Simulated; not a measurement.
The numbers below are computed, except where a source is named.
Cu II, 28 electrons, occupied as [Ar] 3d10.

Code: a radial shooting solver on a logarithmic mesh with Libxc functionals. Model: scalar-relativistic Kohn-Sham, exchange-only LDA, spin-polarised, spherical densities, finite nucleus; Fermi nuclear charge, rms radius 3.8823 fm.

Energy parts (eV):
part                   energy
total              -44883.317
kinetic             45581.034
electron-nucleus  -108022.248
Hartree             19249.271
exchange            -1691.374

Orbitals (lengths in bohr, moments of r in powers of bohr; r(90%) holds 90 % of the orbital's charge):
orbital	occ.	eigenvalue (eV)	r(90%)	<1/r>
1s	2	-8839.673	0.0933	29.11
2s	2	-1067.198	0.365	6.315
2p	6	-923.2121	0.338	6.205
3s	2	-121.3843	1.07	1.994
3p	6	-79.3005	1.17	1.841
3d	10	-12.6250	1.85	1.378
4s	0	-11.1656	3.95	0.4967
4p	0	-5.8816	5.45	0.3635
4d	0	-1.7571	13.2	0.1498

The highest occupied level is 3d at -12.625 eV. The density falls to 0.001 e/bohr^3 at r = 3.35 bohr.

Time and hardware: the run behind this took 3.4 s of wall time on one thread (processor not recorded).
